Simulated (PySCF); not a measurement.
ClZn (SMILES [Cl][Zn+]), charge +1, singlet, at a GFN2-xTB geometry (such geometries of metal compounds can be far from the true shape); B3LYP/def2-SVP, IEF-PCM(water) in PySCF.

A correct input:

Input for PySCF:
```python
from pyscf import gto, scf, dft, solvent

mol = gto.Mole()
mol.atom = '''
    Zn   -0.000000   -0.000000   -0.732351
    Cl    0.000000    0.000000    1.292384
'''
mol.basis = 'def2-svp'
mol.charge = 1
mol.spin = 0
mol.verbose = 3
mol.build()

mf = dft.RKS(mol)
mf.xc = 'b3lyp'
mf = mf.PCM()
mf.with_solvent.method = 'IEF-PCM'
mf.with_solvent.eps = 78.3553
mf.kernel()
```

It converges to -2239.13902 Eh.

Edit:
```diff
 mf = mf.PCM()
-mf.with_solvent.method = 'IEF-PCM'
+mf.with_solvent.method = 'IEFPCM-SMD'
 mf.with_solvent.eps = 78.3553
```

What does the program do after this edit?

The model's name is misspelt. The run stops with an error: `RuntimeError: Unknown implicit solvent model: IEFPCM-SMD`.

Edit:
```diff
 mf.xc = 'b3lyp'
-mf = mf.PCM()
-mf.with_solvent.method = 'IEF-PCM'
-mf.with_solvent.eps = 78.3553
+mf.PCM()
 mf.kernel()
```

What happens when this is run?

mf.PCM() returns a new object, which wasn't kept. The run ends without an error, but with the wrong result: -2238.94450 Eh against -2239.13902 Eh for the correct input (122.1 kcal/mol).
